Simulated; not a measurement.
Question: Isoelectronic series with 1 electrons, each ion in its NIST ground configuration. All-electron calculation, scalar-relativistic Kohn-Sham, PBE, spin-polarised, spherical densities, finite nucleus; open shells are filled with parallel spins first (spin-orbit coupling, left out, can overturn this in heavy ions); Fermi nuclear charge, rms radius of each element as measured or else 0.836 A^(1/3) + 0.57 fm. Program: a radial shooting solver on a logarithmic mesh with Libxc functionals. Total energies (hartree) and orbital eigenvalues (eV):

ion,configuration,E (hartree),1s up
H,1s1,-0.50000,-7.5945
C5+,1s1,-17.97634,-452.0544
S15+,1s1,-128.34271,-3392.608
Sc20+,1s1,-221.68238,-5900.769
Fe25+,1s1,-340.93994,-9113.784
Ga30+,1s1,-486.62194,-13045.33
Nb40+,1s1,-859.95108,-23136.76
Pd45+,1s1,-1089.32249,-29343.28
Sb50+,1s1,-1348.61191,-36362.84
Ba55+,1s1,-1639.1666,-44231.88
Pm60+,1s1,-1962.5938,-52993.94
Dy65+,1s1,-2320.7834,-62700.17
Lu70+,1s1,-2716.0413,-73413.00
Os75+,1s1,-3151.1329,-85207.31
Tl80+,1s1,-3629.3479,-98172.13
Rn85+,1s1,-4154.5704,-112412.6

Estimate the row of Kr35+ (1s1).

Answer: E (hartree) -659.36520; 1s up -17712.61.

Cost: 17 timed runs behind this needed 0.05 to 0.06 s of wall time each (median 0.05 s), on one thread (processor not recorded).
